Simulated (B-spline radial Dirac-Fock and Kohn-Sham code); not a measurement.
Electron momentum distribution of Sg⁶¹⁺: Compton profiles

System: Sg⁶¹⁺, [Kr] 4d9 (predicted ground configuration).

These are calculated numbers from a B-spline atomic structure program; the model is the impulse approximation on relativistic Hartree-Fock (Dirac-Fock) wave functions, averaged over the configuration. pz is in atomic units of momentum; subshell profiles are per electron, for a selection of subshells; open shells are spread over both j values by their weights.

| pz | J total | J 2s1/2 | J 3d5/2 | J 4p1/2 | J 4d5/2 |
| --- | --- | --- | --- | --- | --- |
| 0 | 1.472 | 0.0212 | 0.0208 | 0.0515 | 0.0425 |
| 0.67 | 1.469 | 0.0212 | 0.0208 | 0.0514 | 0.0425 |
| 0.98 | 1.465 | 0.0212 | 0.0208 | 0.0514 | 0.0425 |
| 1.4 | 1.458 | 0.0212 | 0.0208 | 0.0514 | 0.0425 |
| 2.1 | 1.439 | 0.0211 | 0.0208 | 0.0511 | 0.0425 |
| 3.1 | 1.398 | 0.0209 | 0.0208 | 0.0500 | 0.0424 |
| 4.5 | 1.312 | 0.0204 | 0.0208 | 0.0461 | 0.0416 |
| 6.6 | 1.127 | 0.0195 | 0.0207 | 0.0349 | 0.0376 |
| 9.7 | 0.8169 | 0.0177 | 0.0202 | 0.0159 | 0.0240 |
| 14 | 0.5176 | 0.0147 | 0.0181 | 0.00512 | 0.00729 |
| 21 | 0.2970 | 0.00944 | 0.0117 | 0.00406 | 0.00262 |
| 30 | 0.1550 | 0.00441 | 0.00471 | 0.00114 | 0.00188 |
| 45 | 0.05929 | 0.00102 | 0.000796 | 0.000262 | 0.000389 |
| 65 | 0.02207 | 0.000483 | 8.44e-05 | 0.000200 | 4.16e-05 |
| 95 | 0.008046 | 0.000426 | 5.28e-06 | 6.90e-05 | 2.54e-06 |
| 140 | 0.002841 | 0.000219 | < 1e-6 | 1.55e-05 | < 1e-6 |

J(0) = 1.472. The 4d5/2 subshell gives the largest part, 16 %.

Mean momentum ⟨p⟩ by subshell (a.u.): 1s1/2 152, 2s1/2 53.6, 2p1/2 68.5, 2p3/2 49.0, 3s1/2 25.9, 3p1/2 30.6, 3p3/2 25.0, 3d3/2 29.8, 3d5/2 28.3, 4s1/2 15.2, 4p1/2 17.0, 4p3/2 14.9, 4d3/2 16.9, 4d5/2 16.4.
